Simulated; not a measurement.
Input:

Input:
```yaml
crystal:
  periodic: [false, false, false]
  atoms:
    - {symbol: Se, position_ang: [-1.25373206, -0.27853386, 0.28520800]}
    - {symbol: C, position_ang: [0.50173034, -0.24917504, 0.15539555]}
    - {symbol: Se, position_ang: [2.14485582, -0.34720387, 0.14605377]}
    - {symbol: H, position_ang: [-1.43434885, 0.80542497, -0.67691139]}
basis:
  gaussian:
    orbitals: def2-TZVP
hamiltonian:
  xc: b3lyp
  dispersion: d3bj
total_charge: 1
relax: {f_tol: 0.002, max_steps: 150}
```

Which total energy does the run end on?

-4841.56247 Eh (B3LYP-D3(BJ)/def2-TZVP). The basis has 133 functions. The run takes roughly 40 core-seconds.
